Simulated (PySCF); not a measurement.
## Do core-level shifts follow atomic charges?

Compound: C6H14O2Si.
Structure used (PBE0-D3(BJ)/def2-SVP), in Å, numbered top down from 1:
```xyz
23
C6H14O2Si angstrom
C     -2.414   -2.092   -0.955
O     -1.164   -1.582   -0.584
Si    -0.912   -0.114    0.136
O     -1.649    1.019   -0.837
C     -1.818    2.369   -0.524
C      0.935    0.100    0.202
C      1.814   -1.088    0.681
C      2.807   -0.764   -0.450
C      1.702    0.049   -1.148
H     -3.058   -2.281   -0.076
H     -2.951   -1.404   -1.631
H     -2.267   -3.048   -1.479
H     -1.566   -0.059    1.485
H     -2.299    2.515    0.463
H     -2.464    2.837   -1.283
H     -0.858    2.919   -0.516
H      1.199    1.017    0.758
H      1.308   -2.051    0.513
H      2.183   -1.061    1.717
H      3.251   -1.607   -1.001
H      3.622   -0.113   -0.096
H      1.976    1.008   -1.611
H      1.162   -0.555   -1.893
```

Binding energies: delta-SCF UKS SCAN, pcX-2 on the ionised atom, pcseg-1 elsewhere, spin-free X2C (PySCF). Charges: PBE0/pcSseg-1 ground-state density, for the ionised atom.

| atom | environment | C 1s (eV) | Mulliken (e) | IAO (e) | Hirshfeld (e) | ESP (e) |
| --- | --- | --- | --- | --- | --- | --- |
| C6 | sp3 carbon bound to silicon | 289.77 | -0.584 | -0.432 | -0.123 | -0.217 |
| C7 | four-membered-ring carbon | 290.23 | -0.182 | -0.247 | -0.067 | -0.024 |
| C8 | four-membered-ring carbon | 290.26 | -0.221 | -0.254 | -0.068 | -0.203 |
| C1 | methoxy carbon | 292.16 | -0.020 | -0.191 | -0.034 | -0.167 |

Task: How well does each charge scheme correlate with the binding energies over these sites?

Result: Hirshfeld: r = 0.84, slope 23.9 eV per e; Mulliken: r = 0.79, slope 3.5 eV per e; IAO: r = 0.73, slope 7.4 eV per e; ESP: r = 0.00, slope 0.0 eV per e. Hirshfeld charges have the highest r, on only 4 points.

Task: The point-charge model writes a binding energy as kq + V + constant, with V the potential of the other atoms' charges at the site. What does it give with the ESP charges?

Result: V = Σ 14.40 eV Å × q/r over all other atoms: +2.33 eV at C6, -0.74 eV at C7, +1.76 eV at C8, +1.80 eV at C1. Fitting binding energy − V to q gives k = 15.4 eV per e and leaves an rms residual of 0.78 eV, against 0.92 eV for the fit on q alone. The model has no term for differences in relaxation between sites.

One conformer (not necessarily the lowest) at the PBE0-D3(BJ)/def2-SVP geometry, without solvent, vibrations or thermal averaging.

Cost: of two timed runs behind this (inputs of 23 atoms), the shorter took 57 s of wall time and the longer 2.2 min, on one thread of Arm Neoverse V1. For example: PBE0/pcSseg-1 NMR shielding, 57 s. The hosts were shared with other jobs.
